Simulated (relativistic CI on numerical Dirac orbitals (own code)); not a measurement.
## How well does a small relativistic CI reproduce C2+?

Method of calculation: Dirac-Coulomb-Breit CI, orbitals from a KLI potential per configuration, QED by a radiative potential, valence Slater integrals scaled by 0.85, configuration energies shifted to the measured levels that pair with them (semi-empirical) (own radial code, finite nucleus).

Configurations in the expansion (outside the closed core 1s2): 2s2, 2s 2p, 2p2, 2s 3s, 2s 3p, 2s 3d, 2p 3s, 2s 4s, 2s 4p, 2p 3p, 2s 4d, 2s 4f, 2p 3d, 2s 5s, 2s 5p, 2s 5d, 2s 5g, 2s 5f, 3s2, 3s 3p, 3p2. Levels of other configurations are missing.

```csv
Configuration,Term (tabulated),J,Measured (cm⁻¹),Computed,Error,Purity (%)
2s2,1S,0,0.0,0,0,94
2s 2p,3P°,0,52367.1,52371,4,100
2s 2p,3P°,1,52390.8,52393,2,100
2s 2p,3P°,2,52447.1,52445,-2,100
2s 2p,1P°,1,102352.0,101632,-720,99
2p2,3P,0,137425.7,137426,0,100
2p2,3P,1,137454.4,137453,-1,100
2p2,3P,2,137502.0,137496,-6,100
2p2,1D,2,145876.1,148385,2509,98
2p2,1S,0,182519.9,182970,450,92
2s 3s,3S,1,238213.0,238853,640,98
2s 3s,1S,0,247170.3,246530,-641,96
2s 3p,1P°,1,258931.3,260096,1165,93
2s 3p,3P°,0,259705.5,259706,0,99
2s 3p,3P°,1,259711.2,259711,0,99
2s 3d,3D,1,270010.8,270011,0,99
2s 3d,3D,2,270011.9,270011,-1,99
2s 3d,1D,2,276482.9,276964,481,97
2p 3s,3P°,0,308216.6,308217,1,99
2p 3s,3P°,1,308248.9,308248,0,99
2p 3s,3P°,2,308317.3,308314,-3,99
2s 4s,3S,1,309457.2,309628,171,97
2p 3s,1P° †,1,310006.3,310496,490,60
2s 4s,1S,0,311721.5,311550,-171,95
2s 4p,3P°,0,317794.3,317794,0,98
2s 4p,3P°,1,317796.5,317796,0,98
2s 4p,3P°,2,317801.3,317801,0,98
2p 3p,1P,1,319720.3,320453,732,100
2s 4d,3D,1,321411.3,321412,1,78
2s 4d,3D,2,321426.7,321421,-6,79
2s 4d,3D,3,321450.0,321434,-16,80
2s 4f,3F°,2,322003.7,322008,5,88
2s 4f,3F°,3,322009.6,322012,2,88
2s 4f,3F°,4,322018.0,322017,-1,88
2s 4p,1P° †,1,322404.2,323454,1050,64
2s 4f,1F°,3,322702.0,322447,-255,95
2p 3p,3D,2,323101.4,323428,326,78
2p 3p,3D,3,323140.3,323475,335,79
2s 4d,1D,2,324212.5,324934,722,98
2p 3p,3S,1,327278.3,326955,-323,94
2p 3p,3P,0,329685.4,328787,-898,100
2p 3p,3P,1,329706.5,328807,-899,100
2p 3p,3P,2,329743.6,328842,-902,100
2p 3d,1D°,2,332691.3,333113,422,100
2p 3d,3F°,2,333387.0,334543,1156,84
2p 3d,3F°,3,333411.5,334570,1158,84
2p 3d,3F°,4,333447.2,334607,1160,84
2p 3d,3D°,1,337656.0,337656,0,100
2p 3d,3D°,2,337668.9,337668,-1,100
2p 3d,3D°,3,337688.0,337687,-2,100
2s 5s,1S,0,338514.3,338206,-309,71
2s 5s,3S,1,339934.7,340240,306,98
2p 3d,3P°,2,340101.8,339879,-223,79
2p 3d,3P°,1,340127.5,339904,-224,79
2p 3d,3P°,0,340141.8,339918,-224,79
2s 5p,1P°,1,343258.0,343671,413,80
2s 5p,3P°,2,344233.0,344232,-1,82
2s 5p,3P°,1,344236.3,344236,0,82
2s 5p,3P°,0,344238.7,344239,1,81
2p 3p,1S †,0,345095.4,349425,4330,63
2s 5d,3D,1,345496.6,345497,0,100
2s 5d,3D,2,345496.7,345497,0,100
2s 5d,3D,3,345497.2,345497,0,100
2s 5g,1G,4,346579.3,346580,1,99
2s 5g,3G,5,346579.5,346578,-1,100
2s 5d,1D,2,346658.3,347310,651,98
2p 3d,1P°,1,346712.7,349201,2488,80
2s 5f,3F°,2,347151.9,347152,0,95
2s 5f,3F°,3,347153.3,347153,0,95
2s 5f,3F°,4,347155.4,347155,0,95
```

Measured levels from Moore, Selected Tables of Atomic Spectra, NSRDS-NBS 3, section 3; pairs were made by configuration, J and term (by the parent term or in order of energy where a name repeats, and in order of energy where the table uses no LS term). Purity is the weight of the leading LS term in the computed level. The table was read from a scan.

Mean error of the excited levels by configuration (cm⁻¹): 2s 2p -179; 2p2 590; 2s 3s 0; 2s 3p 388; 2s 3d 160; 2p 3s 122 (-1 without †); 2s 4s 0; 2s 4p 262 (0 without †); 2p 3p 338 (-233 without †); 2s 4d 175; 2s 4f -62; 2p 3d 519; 2s 5s -1; 2s 5p 103; 2s 5d 163; 2s 5g 0; 2s 5f 0. Over the 69 excited levels shown the mean absolute error is 391 cm⁻¹ and the largest 4330, and the median relative error of those above 1,000 cm⁻¹ is 0.0049 %. Of these pairs 3 are doubtful; for the other 66 the mean difference is 320 cm⁻¹ and the largest 2509. The shifts were fitted to measured levels, so these figures are no test of a prediction.

† marks a pair whose pairing or tabulated value may be wrong. The reason is a purity under 70 % in a level that the table gives with an LS term.

Configurations with paired levels, all but the ground configuration, were shifted by the median error of the pairs that the fit used. It passed over far pairs, so a shift can rest on a single level. Where that level is wrongly paired or wrongly tabulated, the shifted configuration takes over the error and still seems to agree. The other configurations borrow a shift and can be off by several thousand cm⁻¹ or more.

Shifts applied (cm⁻¹), with the number of pairs in the last round of the fit: 2s 2p -187 (4); 2p2 -1429 (5); 2s 3s 1390 (2); 2s 3p 754 (3); 2s 3d 529 (3); 2p 3s -493 (4); 2s 4s -377 (2); 2s 4p -250 (4); 2p 3p -837 (8); 2s 4d -96 (4); 2s 4f -2906 (4); 2p 3d -164 (11); 2s 5s -124 (2); 2s 5p -569 (4); 2s 5d -184 (4); 2s 5g -2096 (2); 2s 5f -2102 (3).

Run time: the calculation behind this took 1.7 s of wall time on one thread of Intel Xeon Platinum 8488C (Sapphire Rapids). The host was shared, so the time is rough.
